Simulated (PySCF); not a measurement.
A series of related compounds: `[Cl][V]([Cl])([Cl])=[Se]`, Cl3SeV; SMILES [Se]=[V]([Br])([Br])[Br], Br3SeV; VSe(OH)3 (SMILES [OH][V]([OH])([OH])=[Se]).

PySCF calculation with GIAO B3LYP/pcSseg-1 (pcSseg-2 on V) shieldings and geometry from PBE0-D3(BJ)/def2-SVP; equivalent nuclei averaged, non-relativistic, no solvent, one computed conformer.

Scale: Me2Se for ⁷⁷Se; VOCl3 for ⁵¹V (reference shieldings calculated alike).

Problem. How does the ⁷⁷Se shift change along the series?

Solution. 
| compound | change | δ (ppm) | HOMO–LUMO gap (eV) |
| --- | --- | --- | --- |
| VSeCl3 | base | 5261 | 3.60 |
| VSeBr3 | ligand (all three): Cl to Br | 5168 | 3.40 |
| VSe(OH)3 | ligand (all three): Cl to OH | 3703 | 4.33 |

Problem. How does the ⁵¹V shift change along the series?

Solution. 
```tsv
compound	change	δ (ppm)	HOMO–LUMO gap (eV)
VSeCl3	base	1560	3.60
VSeBr3	ligand (all three): Cl to Br	2032	3.40
VSe(OH)3	ligand (all three): Cl to OH	523	4.33
```

Relativistic effects, spin–orbit coupling among them, are left out; they matter for Br, Se and for the light atoms bonded to it.

Time and hardware: 3 timed runs behind this (B3LYP/pcSseg-1 V:pcSseg-2 NMR shielding; inputs of 5 to 8 atoms) needed 58 s to 2.5 min of wall time each, on one thread of AMD EPYC or Intel Xeon at 2.5 GHz. The hosts were shared, so the times are rough.
